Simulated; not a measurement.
Reactions of GaGeH5, SMILES `[GaH2][GeH3]`.

Calculated with an electronic-structure code (gas phase, PBE0-D4/def2-TZVP geometries, no zero-point term in ΔE). CCSD(T)/CBS is the MP2 limit (def2-TZVPP, def2-QZVPP) plus CCSD(T) − MP2 in def2-TZVPP, frozen cores. This one scheme is used for every species, atoms too. Functionals use def2-TZVPP. B3LYP here is the variant with VWN-RPA as its local correlation; programs differ in this. No spin–orbit coupling; open shells (•) take unrestricted orbitals. Spin–orbit coupling would lower the free atoms: clearly for Ga, Ge. For Ga, Ge outer-core shells are correlated without core-valence functions, so the limit isn't a true one: a few kJ/mol of doubt a bond, and 10 to 20 or more in all where bonds break to atoms. Scalar relativity is left out up to krypton. Each species was taken in one conformer, which may not be the lowest. Close contacts that the SMILES don't draw, and that count in the energies: O···Ga 2.33 Å in `C[B]([GaH2])CO`.

```
                                                  reaction  HF/CBS(def2) (eV)  ωB97M-V (eV)  B3LYP-D4 (eV)  CCSD(T)/CBS(def2) (eV)
  `[GaH2][GeH3]` + `NB(O)F` → `OB(F)[NH][GeH3]` + `[GaH3]`               0.13          0.25           0.30                    0.27
         `[GaH2][GeH3]` + `CBCO` → `C[B]([GaH2])CO` + GeH₄               0.50          0.31           0.36                    0.29
                         `[GaH2][GeH3]` → Ga• + Ge• + 5 H•              12.61         16.78          16.77                   17.08
           `[GaH2][GeH3]` + `SS` → `S[S][GeH3]` + `[GaH3]`              -0.13         -0.08          -0.07                   -0.05
                      `[GaH2][GeH3]` → `[GaH3]` + `[GeH2]`               1.80          2.05           2.01                    2.18
         `[GaH2][GeH3]` + `C=CC` → `C=C[CH2][GaH2]` + GeH₄               0.70          0.41           0.48                    0.36
         `[GaH2][GeH3]` + `B1CN1` → `[GaH2][N]1BC1` + GeH₄              -0.47         -0.32          -0.34                   -0.37
`[GaH2][GeH3]` + `N[SiH3]` → `[SiH3][NH][GeH3]` + `[GaH3]`               0.18          0.31           0.35                    0.33
              `[GaH2][GeH3]` + CH₃OH → `C[O][GaH2]` + GeH₄              -0.40         -0.33          -0.35                   -0.34
       `[GaH2][GeH3]` + `O=CO` → `O=C[O][GeH3]` + `[GaH3]`              -0.11          0.04           0.08                    0.08
```

Largest T1 diagnostic: 0.016, for `O=CO`.

Wall-clock times of runs on species here (3 to 13 atoms): PBE0-D4/def2-TZVPP single point (20 runs), 0.55 to 11 s each on 2 to 4 threads, plus one NVIDIA H100 GPU for one of the runs; wB97M-V/def2-TZVPP single point (20 runs), 2 to 36 s each on 2 to 4 threads, plus one NVIDIA H100 GPU for one of the runs; PBE0-D4/def2-TZVP relaxation (20 runs), 2.3 s to 2.2 min each on 2 to 4 threads, plus one NVIDIA H100 GPU for one of the runs; PBE0-D4/def2-TZVP vibrational analysis (19 runs), 3 s to 3.4 min each on 2 to 4 threads, plus one NVIDIA H100 GPU for one of the runs. They ran on various AMD EPYC, Arm Neoverse and Intel Xeon processors (where recorded). Some hosts and some GPUs were shared with other jobs. The program was a development build.
